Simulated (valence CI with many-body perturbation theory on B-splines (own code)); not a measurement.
## Fm77+: magnetic and hyperfine properties of the levels

Computed by relativistic CI+MBPT: five valence electrons over a frozen Dirac-Fock core [Ar], radial functions for each j: 7 s, 7 p, 8 d, 6 f, 4 g, 1 h, with the one-electron correlation potential Σ1 (screened to all orders), the two-electron term Σ2, the three-electron term Σ3, Breit, model QED; selected single and double excitations, second order for the rest, scaled by the run's own slope (own B-spline code, finite nucleus).

No measured spectrum was set against this ion. As an estimate, large intervals hold to a few tenths of a per cent, small ones and those within an open d or f shell to about a per cent. Excitations out of the core, of the other parity, are not computed and may begin above about 378 eV (a cautious bound); beyond it only levels of the ground parity were kept, without lifetimes. Only levels of the ground parity were solved; by the run's estimate the other parity begins above the list, which can be wrong where configurations are misplaced.

A/g_I is the dipole constant over the nuclear g factor μ/I (μ in nuclear magnetons, uniformly magnetised nucleus), B/Q the quadrupole constant per barn. Both hold the static response of the core; the bare values leave it out. Large factors of s and p1/2 electrons are usually good to 5 to 10 %; those of open d and f shells near neutrality can be off by tens of per cent, and small factors of p3/2, d and f electrons come from cancelling terms and can be off by a factor of two or in sign, in half-filled shells by more. B is blank for J = 1/2, where it vanishes, and for nearly pure S terms. Energies count from the lowest level.

Levels are named by their leading jj configuration (3d3/2^4 stands for four electrons in 3d with j = 3/2), which in mixed levels can hold well under half, so a name can repeat and another be missing. Letters in brackets count levels of one name in rising energy.

```
                      Level  E (eV)      g  A/g_I (MHz)  A/g_I bare  B/Q (MHz/b)  B/Q bare
      (3d3/2^4 3d5/2) J=5/2    0.00  1.202       111000      114000       232000    231000
(3d3/2^3 3d5/2^2) J=5/2 [a]  275.90  1.295        61500       65000        70600     70100
   (3d3/2^3 3d5/2^2) J=11/2  290.13  1.073       168000      170000       -36700    -38000
(3d3/2^3 3d5/2^2) J=7/2 [a]  290.65  1.151       126000      128000       241000    241000
(3d3/2^3 3d5/2^2) J=3/2 [a]  295.25  1.085       171000      173000       201000    201000
    (3d3/2^3 3d5/2^2) J=9/2  300.68  1.112       148000      150000       254000    254000
(3d3/2^3 3d5/2^2) J=5/2 [b]  307.95  1.107       152000      154000       -28800    -28600
(3d3/2^3 3d5/2^2) J=7/2 [b]  313.62  1.044       184000      185000      -275000   -276000
    (3d3/2^3 3d5/2^2) J=1/2  317.55  1.668       -97500      -90800                       
(3d3/2^3 3d5/2^2) J=3/2 [b]  344.58  0.803       296000      295000      -286000   -287000
(3d3/2^2 3d5/2^3) J=5/2 [a]  565.28  1.330        35200       38800         5930      5960
   (3d3/2^2 3d5/2^3) J=11/2  575.96  1.081       162000      164000         1550      1580
(3d3/2^2 3d5/2^3) J=7/2 [a]  577.88  1.197       104000      107000        -3610     -3620
(3d3/2^2 3d5/2^3) J=9/2 [a]  579.79  1.128       138000      140000        -9830     -9860
   (3d3/2^2 3d5/2^3) J=13/2  581.33  1.053       176000      177000         6.26      22.9
(3d3/2^2 3d5/2^3) J=1/2 [a]  590.80  0.381       513000      509000                       
(3d3/2^2 3d5/2^3) J=3/2 [a]  592.03  1.141       133000      135000          757       690
(3d3/2^2 3d5/2^3) J=5/2 [b]  592.14  1.011       197000      198000        -7950     -7900
(3d3/2^2 3d5/2^3) J=9/2 [b]  598.84  1.081       162000      164000         2410      2430
(3d3/2^2 3d5/2^3) J=7/2 [b]  602.10  0.966       219000      220000        -2300     -2310
(3d3/2^2 3d5/2^3) J=3/2 [b]  606.00  0.853       275000      275000        10200     10300
(3d3/2^2 3d5/2^3) J=5/2 [c]  607.77  1.038       183000      184000         6460      6400
(3d3/2^2 3d5/2^3) J=7/2 [c]  615.97  1.012       197000      198000         2100      2090
(3d3/2^2 3d5/2^3) J=1/2 [b]  617.39  1.718      -152000     -146000                       
(3d3/2^2 3d5/2^3) J=9/2 [c]  629.10  1.094       155000      157000        27900     28000
(3d3/2^2 3d5/2^3) J=3/2 [c]  653.36  1.163       122000      124000       -23800    -23900
(3d3/2^2 3d5/2^3) J=5/2 [d]  660.68  1.161       122000      124000        21200     21300
```

Cost: the calculation behind this took 39 s of wall time on one thread of Intel Xeon at 2.3 GHz. The host was shared with other jobs.
